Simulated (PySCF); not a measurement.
**Radial density of Am⁶⁵⁺ (americium, charge +65)**

UHF, [Ar] 3d10 4s2, closed-shell 1S. Calculation: PySCF 2.14, in an uncontracted even-tempered set (17 s from 11 bohr⁻², ratio 2.5; 14 p from 14 bohr⁻², ratio 2.5; 7 d from 26 bohr⁻², ratio 2.5; 4 f from 63 bohr⁻², ratio 2.7; 4 g from 95 bohr⁻², ratio 2.7); the spin-free X2C one-electron Hamiltonian (Gaussian nucleus).

```json
{"r (bohr)": "0.0162", "4πr²ρ (e/bohr)": "117.5"}
{"r (bohr)": "0.0273", "4πr²ρ (e/bohr)": "153.9"}
{"r (bohr)": "0.0459", "4πr²ρ (e/bohr)": "177.4"}
{"r (bohr)": "0.0772", "4πr²ρ (e/bohr)": "132.6"}
{"r (bohr)": "0.130", "4πr²ρ (e/bohr)": "151.4"}
{"r (bohr)": "0.218", "4πr²ρ (e/bohr)": "40.04"}
{"r (bohr)": "0.367", "4πr²ρ (e/bohr)": "5.305"}
{"r (bohr)": "0.618", "4πr²ρ (e/bohr)": "0.05865"}
```

Densities and radii are taken from the X2C orbitals without a picture-change correction, which distorts them close to the nucleus.

Spin-orbit coupling, which splits the p, d and f shells strongly at this Z, is absent.
